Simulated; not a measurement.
Isolated molecules relaxed with PBE0-D4/def2-TZVP; ΔE leaves out vibrations. CCSD(T)/CBS is the MP2 limit (def2-TZVPP, def2-QZVPP) plus CCSD(T) − MP2 in def2-TZVPP, frozen cores. For Br outer-core shells are correlated without core-valence functions, which leaves a few kJ/mol of doubt a bond. Scalar relativity is left out up to krypton. Each species was taken in one conformer, which may not be the lowest.

`CN(C)[Si](O)(O)Br` + `[ZnH][Br]` → `O[Si](O)(Br)Br` + `C[N](C)[ZnH]`  (redistribution)

`CN(C)[Si](O)(O)Br`:

Z-matrix (Å, degrees):
```
C
N 1 1.446
H 1 1.090 2 110.5
H 1 1.096 2 110.1 3 119.2
H 1 1.098 2 111.7 3 -121.0
C 2 1.446 1 113.7 3 -178.3
Si 2 1.682 1 122.2 3 17.6
H 6 1.096 2 110.1 1 59.1
H 6 1.098 2 111.7 1 -60.7
H 6 1.090 2 110.5 1 178.3
O 7 1.629 2 107.8 1 -161.2
O 7 1.629 2 107.8 1 -35.7
Br 7 2.260 2 115.3 1 81.6
H 11 0.958 7 116.6 2 -143.5
H 12 0.958 7 116.6 2 143.1
```

`[ZnH][Br]`:

```xyz
3

Zn    0.111    0.043   -0.207
Br   -0.930   -0.358    1.737
H     0.819    0.315   -1.530
```

`O[Si](O)(Br)Br`:

Z-matrix (Å, degrees):
```
Si
O 1 1.616
Br 1 2.193 2 106.5
O 1 1.623 2 109.0 3 121.3
Br 1 2.214 2 111.7 3 -118.5
H 2 0.960 1 117.6 3 -176.3
H 4 0.959 1 118.2 2 168.5
```

`C[N](C)[ZnH]`:

```xyz
11

C     0.164    1.173   -0.577
N     0.123   -0.181   -0.099
C    -0.737   -0.328    1.042
Zn    1.049   -1.548   -0.852
H     0.822    1.273   -1.445
H    -0.832    1.535   -0.880
H     0.534    1.871    0.193
H    -1.777   -0.038    0.816
H    -0.760   -1.362    1.396
H    -0.410    0.299    1.888
H     1.825   -2.694   -1.482
```

| species | CCSD(T)/CBS(def2) energy (Eh) |
| --- | --- |
| `CN(C)[Si](O)(O)Br` | -3148.55883 |
| `[ZnH][Br]` | -4352.34557 |
| `O[Si](O)(Br)Br` | -5587.47927 |
| `C[N](C)[ZnH]` | -1913.37223 |

Task: Work out ΔE.

Result: ΔE = (-5587.47927) + (-1913.37223) − (-3148.55883) − (-4352.34557) = 0.05290 Eh = +138.9 kJ/mol.

Largest T1 diagnostic among the species: 0.015.

In def2-TZVPP, CCSD(T) changes the Hartree–Fock value by −35.0 kJ/mol (the triples alone add −4.9 kJ/mol) and MP2 by −42.1 kJ/mol. From BLYP to BHLYP (50 % exact exchange), in def2-TZVPP and without D4, ΔE moves by +29.3 kJ/mol. At CCSD(T), def2-SVP lies +5.7 kJ/mol from the extrapolated value and def2-TZVPP −1.6 kJ/mol.

Wall times of runs on species here (3 to 15 atoms): PBE0-D4/def2-TZVPP single point (4 runs), 2.1 to 3.5 s each on 2 to 4 threads, plus one NVIDIA H100 GPU for one of the runs; MP2/def2-QZVPP single point (2 runs), 7.5 to 18 s each on 3 to 4 threads, plus one NVIDIA H100 GPU for one of the runs; PBE0-D4/def2-TZVP relaxation (4 runs), 10 to 39 s each on 2 to 4 threads, plus one NVIDIA H100 GPU for one of the runs; PBE0-D4/def2-TZVP vibrational analysis (3 runs), 2 to 2.9 min each on 3 to 4 threads, plus one NVIDIA H100 GPU for one of the runs. The processor was Arm Neoverse V2 (where recorded). Some hosts and some GPUs were shared, so the times are rough. The program was a development build.
